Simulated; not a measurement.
Results of a calculation; reference values are marked as such.
Rf II, 103 electrons, occupied as [Rn] 5f14 6d1 7s2.

Level of theory: scalar-relativistic Kohn-Sham, AM05, spin-polarised, spherical densities, finite nucleus; open shells are filled with parallel spins first (spin-orbit coupling, left out, can overturn this in heavy ions); Fermi nuclear charge, rms radius 5.95 fm (estimated from 0.836 A^(1/3) + 0.57 fm) (a radial shooting solver on a logarithmic mesh with Libxc functionals).

Energy parts (eV):
| part | energy |
|---|---|
| total | -1046102.77 |
| kinetic | 1307931.15 |
| electron-nucleus | -2719318.26 |
| Hartree | 380944.33 |
| exchange-correlation | -15659.99 |

Orbitals (lengths in bohr, moments of r in powers of bohr):
| orbital | occ. | eigenvalue (eV) | <r^2> | <r^4> |
|---|---|---|---|---|
| 1s up | 1 | -157547.9 | 0.0001813 | 9.883e-08 |
| 1s down | 1 | -157547.9 | 0.0001813 | 9.883e-08 |
| 2s up | 1 | -30968.36 | 0.002663 | 0.00001265 |
| 2s down | 1 | -30968.34 | 0.002663 | 0.00001265 |
| 2p up | 3 | -24414.04 | 0.002578 | 0.00001339 |
| 2p down | 3 | -24414.03 | 0.002578 | 0.00001339 |
| 3s up | 1 | -8121.190 | 0.01715 | 0.0004456 |
| 3s down | 1 | -8121.187 | 0.01715 | 0.0004456 |
| 3p up | 3 | -6350.037 | 0.01950 | 0.0005954 |
| 3p down | 3 | -6350.033 | 0.01950 | 0.0005954 |
| 3d up | 5 | -5097.625 | 0.01646 | 0.0004699 |
| 3d down | 5 | -5097.616 | 0.01646 | 0.0004699 |
| 4s up | 1 | -2218.292 | 0.07726 | 0.008504 |
| 4s down | 1 | -2218.282 | 0.07726 | 0.008504 |
| 4p up | 3 | -1642.903 | 0.09397 | 0.01278 |
| 4p down | 3 | -1642.893 | 0.09397 | 0.01278 |
| 4d up | 5 | -1165.816 | 0.1013 | 0.01559 |
| 4d down | 5 | -1165.804 | 0.1013 | 0.01559 |
| 4f up | 7 | -695.6463 | 0.09409 | 0.01513 |
| 4f down | 7 | -695.6357 | 0.09409 | 0.01513 |
| 5s up | 1 | -532.0488 | 0.3082 | 0.1323 |
| 5s down | 1 | -532.0265 | 0.3082 | 0.1323 |
| 5p up | 3 | -344.6230 | 0.4037 | 0.2311 |
| 5p down | 3 | -344.6058 | 0.4037 | 0.2311 |
| 5d up | 5 | -177.7524 | 0.5377 | 0.4322 |
| 5d down | 5 | -177.7353 | 0.5375 | 0.4318 |
| 5f up | 7 | -25.9706 | 1.068 | 2.297 |
| 5f down | 7 | -25.8703 | 1.059 | 2.244 |
| 6s up | 1 | -85.8298 | 1.454 | 3.036 |
| 6s down | 1 | -85.6599 | 1.449 | 3.011 |
| 6p up | 3 | -42.0134 | 2.383 | 8.568 |
| 6p down | 3 | -41.6251 | 2.365 | 8.435 |
| 6d up | 1 | -9.6958 | 6.905 | 85.87 |
| 6d down | 0 | -9.0675 | 7.097 | 92.90 |
| 7s up | 1 | -12.7264 | 10.09 | 151.7 |
| 7s down | 1 | -12.1305 | 10.40 | 162.5 |

The highest occupied level is 6d up at -9.696 eV. Summed over all electrons, <r^2> = 71.24 bohr^2, which gives a Langevin (diamagnetic) susceptibility term of -56.4 x 10^-6 cm^3/mol. The electron density at the nucleus is 1.945e+07 e/bohr^3 (large components only). The density falls to 0.001 e/bohr^3 at r = 4.55 bohr.

Run time: the run behind this took 0.43 s of wall time on one thread (processor not recorded).
